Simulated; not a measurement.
`F/C=C(\[SiH3])S` and `F/C=C\S` differ in one atom or group (the configuration at the double bond changes too).

PBE0-D4/def2-TZVP geometries, multiplicity 1. Each molecule was computed in one conformer, which needn't be the lowest.

```json
{"property": "size of the dipole moment (PBE/def2-TZVPP) / D", "`F/C=C(\\[SiH3])S`": "1.19"}
{"property": "HOMO energy (ωB97M-V/def2-TZVPP) / eV", "`F/C=C(\\[SiH3])S`": "-8.70"}
{"property": "LUMO energy (PBE/def2-TZVPP) / eV", "`F/C=C(\\[SiH3])S`": "-1.48"}
{"property": "HOMO–LUMO gap (ωB97M-V/def2-TZVPP) / eV", "`F/C=C(\\[SiH3])S`": "10.16"}
{"property": "HOMO energy (PBE/def2-TZVPP) / eV", "`F/C=C(\\[SiH3])S`": "-5.44"}
{"property": "HOMO–LUMO gap (B3LYP/def2-TZVPP) / eV", "`F/C=C(\\[SiH3])S`": "5.57"}
```

Problem. Give the same properties after the change, and the shifts. (Best estimate.)

Solution. The program gave:
| property | `F/C=C\S` | shift |
| --- | --- | --- |
| size of the dipole moment (PBE/def2-TZVPP) / D | 1.01 | -0.18 |
| HOMO energy (ωB97M-V/def2-TZVPP) / eV | -8.66 | 0.04 |
| LUMO energy (PBE/def2-TZVPP) / eV | -0.76 | 0.72 |
| HOMO–LUMO gap (ωB97M-V/def2-TZVPP) / eV | 11.00 | 0.84 |
| HOMO energy (PBE/def2-TZVPP) / eV | -5.39 | 0.05 |
| HOMO–LUMO gap (B3LYP/def2-TZVPP) / eV | 6.29 | 0.72 |

Dipoles are sizes alone; their direction can turn.

B3LYP here is the variant with VWN-RPA as its local correlation; programs differ in this.

Positive LUMOs are unbound, so they and the gaps depend on the basis.

Wall times of runs on species here (7 to 10 atoms): PBE0-D4/def2-TZVPP single point (2 runs), 1.9 to 2.6 s each on 2 to 4 threads; B97M-V/def2-TZVPP single point, 6.5 s on 2 threads; wB97M-V/def2-TZVPP single point (2 runs), 7 to 9 s each on 2 to 4 threads; PBE0-D4/def2-TZVP relaxation (2 runs), 15 to 21 s each on 2 to 4 threads; PBE0-D4/def2-TZVP vibrational analysis, 62 s on 2 threads. The processor was Arm Neoverse V2. The hosts were shared, and the program was a development build.
